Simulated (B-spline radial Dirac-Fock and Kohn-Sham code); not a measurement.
**Fm³⁺: non-radiative channels of the 3d5/2 vacancy**

System: the Fm³⁺ ion in the configuration [Rn] 5f11, inside a Watson sphere of charge -3 and radius 2.2 Å (a model of the Madelung potential; inside it an electron's potential energy is raised by 19.6 eV).

The computed values come from an atomic code on a B-spline grid: one-electron (LDA, Dirac) transition rates at Dirac-Fock energies. Kinetic energies are configuration averages from the vacuum level; the two-hole energies are estimated from single-hole states.

| transition | kinetic energy (eV) | width (meV) | share (%) |
| --- | --- | --- | --- |
| M5-N1N5 | 1472.6 | 132 | 3.0 |
| M5-N2N5 | 1670.2 | 132 | 3.0 |
| M5-N3N5 | 2051.2 | 184 | 4.2 |
| M5-N4N5 | 2359.5 | 269 | 6.1 |
| M5-N5N5 | 2427.4 | 293 | 6.7 |
| M5-N4N7 | – | 167 | 3.8 |
| M5-N5N6 | – | 261 | 5.9 |
| M5-N5N7 | – | 424 | 9.7 |
| M5-N6N7 | – | 765 | 17.5 |
| M5-N7N7 | – | 520 | 11.9 |

A dash stands for an energy that rests on an unreliable hole state.

The listed channels hold 72 % of the non-radiative rate. Summed by principal shells, of 4.38 eV in all: MNN 78.4 %, MNO 19.6 %, MOO 1.3 %, MNP 0.7 %.
